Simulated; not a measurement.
Reactions of `C=C[CH2][Al]([F])[F]`.

Calculated with an electronic-structure code (gas phase, PBE0-D4/def2-TZVP geometries, no zero-point term in ΔE). CCSD(T)/CBS adds triple-zeta CCSD(T) − MP2 to the extrapolated MP2 energy (def2 sets, frozen cores). This one scheme is used for every species. Functionals use def2-TZVPP. Each species was taken in one conformer, which may not be the lowest. Close contacts that the SMILES don't draw, and that count in the energies: H···Al 1.92 Å in `B[S][Al]([F])[F]`.

```csv
reaction,HF/CBS(def2) (kJ/mol),r2SCAN-D4 (kJ/mol),ωB97X-V (kJ/mol),PBE-D4 (kJ/mol)
`C=C[CH2][Al]([F])[F]` + H₂ → `[F][AlH][F]` + `C=CC`,-59,-8,-23,-12
`C=C[CH2][Al]([F])[F]` + `CB(O)S` → `C=COB(C)S` + `[CH3][Al]([F])[F]`,10,26,21,22
`C=C[CH2][Al]([F])[F]` + `FC(F)(F)S` → `C=CSC(F)(F)F` + `[CH3][Al]([F])[F]`,-2,-3,-4,-8
`C=C[CH2][Al]([F])[F]` + `BSC=C` → `B[S][Al]([F])[F]` + `C=CCC=C`,-110,-95,-100,-90
`C=C[CH2][Al]([F])[F]` + NH₃ → `[NH2][Al]([F])[F]` + `C=CC`,-117,-82,-89,-77
`C=C[CH2][Al]([F])[F]` + CH₃SH → `C[S][Al]([F])[F]` + `C=CC`,-117,-96,-99,-96
`C=C[CH2][Al]([F])[F]` + HCl → `[F][Al]([F])[Cl]` + `C=CC`,-182,-144,-149,-137
`C=C[CH2][Al]([F])[F]` + `CCC` → `C=CCC(C)C` + `[F][AlH][F]`,32,52,36,46
```

**Question.** Give the CCSD(T)/CBS values in the same order. (An estimate is asked.)

**Answer.** The program gave: -21, 25, -5, -108, -91, -103, -152, 34 kJ/mol.

Largest T1 diagnostic: 0.015, for `B[S][Al]([F])[F]`.

Wall times of runs on species here (2 to 18 atoms): PBE-D4/def2-TZVPP single point (20 runs), 0.1 to 9.6 s each on 2 to 4 threads, plus one NVIDIA H100 GPU for one of the runs; PBE0-D4/def2-TZVP vibrational analysis (17 runs), 0.15 s to 4.4 min each on 2 to 4 threads. They ran on various AMD EPYC, Arm Neoverse and Intel Xeon processors (where recorded). Some hosts and some GPUs were shared with other jobs. The program was a development build.
